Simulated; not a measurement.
M(CO)6 with several metals: vertical IE (eV) at several levels, gas phase, relaxed structures. Core potentials for Mo, W in the def2 sets, no spin–orbit coupling. Singlets are spin-restricted. Names give formal oxidation states. The structures are stationary points that may keep the symmetry of their start. Remarks come from the PBE and PBE0 runs and from stability tests at other levels; not every state was tested.

```
         species               state            geometry  PBE-D4/def2-TZVP  r2SCAN-D4/def2-TZVP  PBE0-D4/def2-TZVP                        remarks
  W(CO)6 (WC6O6)  singlet to doublet  r2SCAN-D4/def2-SVP              8.82                 8.85               8.76                              –
Mo(CO)6 (MoC6O6)  singlet to doublet     PBE-D4/def2-SVP              8.97                 8.99               8.89                              –
Cr(CO)6 (CrC6O6)  singlet to doublet     PBE-D4/def2-SVP              9.08                 9.06               8.88  restricted SCF unstable in HF
```

Over the 3 species that have every level, the mean is 8.96 at PBE-D4/def2-TZVP, 8.97 at r2SCAN-D4/def2-TZVP, 8.84 at PBE0-D4/def2-TZVP.

Run times: 39 timed runs behind this (inputs of 13 atoms) took 6.5 s to 5.2 min of wall time each (median 38 s), on 4 threads of various Arm Neoverse and Intel Xeon processors. The hosts were shared, and the program was a development build.
